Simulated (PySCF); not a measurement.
# Telling isomers of C7H5NO2 apart by NMR

Theory: geometry: GFN2-xTB, shielding tensors at PBE0/pcSseg-1 (GIAO), in PySCF (one conformer, isolated molecule, equivalent nuclei averaged, no relativistic terms).

δ = σ(ref) − σ, references computed at the same level: ¹H (31.72 ppm) and ¹³C (186.93 ppm) vs TMS. Where no couplings were computed, multiplicities follow the n + 1 count of equivalent neighbours, and m marks all less simple cases (inequivalent or close neighbours, rings, F or P nearby). Shifts are as computed. Against solution values, carbons near 30 ppm lie about +3 ppm off and those near 130 ppm about +5 ppm. Of 1211 compounds with measured shifts, 218 miss one by over three times the rms of a fit or turn the order of signals round; such compounds aren't used in these exercises. OH and NH positions are gas-phase values without hydrogen bonding to other molecules.

(1) Tabulate the signals of `C=NC1=CC(=O)C(=O)C=C1`, `c1coc(-c2cocn2)c1`, `Oc1ccc2oncc2c1` and their relative energies.

(2) What is the quickest way to tell C=NC1=CC(=O)C(=O)C=C1 from c1coc(-c2cocn2)c1?

(3) What is the quickest way to tell c1coc(-c2cocn2)c1 from Oc1ccc2oncc2c1?

(4) What is the quickest way to tell C=NC1=CC(=O)C(=O)C=C1 from Oc1ccc2oncc2c1?

Answers

(1) 
| SMILES | carbon types | δC | δH | E rel. (kcal/mol) |
| --- | --- | --- | --- | --- |
| C=NC1=CC(=O)C(=O)C=C1 | 3×C 3×CH 1×CH2 | 185.5, 183.8, 161.7, 152.9, 142.5, 136.1, 110.7 | 7.70 (d, 1H), 7.38 (d, 1H), 6.95 (d, 1H), 6.27 (d, 1H), 5.33 (s, 1H) | 24.5 |
| c1coc(-c2cocn2)c1 | 2×C 5×CH | 155.3, 154.2, 146.9, 141.4, 138.2, 118.6, 116.8 | 8.06 (m, 1H), 7.72 (m, 1H), 7.55 (m, 1H), 7.44 (m, 1H), 6.82 (m, 1H) | 0.0 |
| Oc1ccc2oncc2c1 | 3×C 4×CH | 165.5, 159.9, 148.6, 129.9, 122.1, 116.2, 106.7 | 8.56 (m, 1H), 7.87 (d, 1H), 7.45 (d, 1H), 7.03 (s, 1H), 4.39 (br s, 1H) | 6.1 |

Energies are electronic energies at PBE0/pcSseg-1 on these geometries, without zero-point or thermal terms, each for the one conformer computed, which needn't be the lowest.

(2) Both give the same number of carbon signals, but DEPT or the intensities differ. The first has a C=N carbon (CH2) at 152.9 ppm, the second a substituted aromatic carbon next to a ring nitrogen (C) at 141.4 ppm. Their most deshielded carbons lie at 185.5 and 155.3 ppm.

(3) Both give the same number of carbon signals, but DEPT or the intensities differ. The first has a substituted aromatic carbon next to a ring nitrogen (C) at 141.4 ppm, the second a ring-fusion aromatic carbon (C) at 129.9 ppm. Their most deshielded carbons lie at 155.3 and 165.5 ppm. In the proton spectra the most deshielded non-exchanging signals are 8.06 (m, 1H) and 8.56 (m, 1H).

(4) Both give the same number of carbon signals, but DEPT or the intensities differ. The first has a C=N carbon (CH2) at 152.9 ppm, the second a ring-fusion aromatic carbon (C) at 129.9 ppm. Their most deshielded carbons lie at 185.5 and 165.5 ppm. In the proton spectra the most deshielded non-exchanging signals are 7.70 (d, 1H) and 8.56 (m, 1H).

Cost: 3 timed runs behind this (PBE0/pcSseg-1 NMR shielding; inputs of 15 atoms) took 26 to 30 s of wall time each, on one thread of AMD EPYC 7B13 (where recorded). Some hosts were shared with other jobs, which can slow a run.
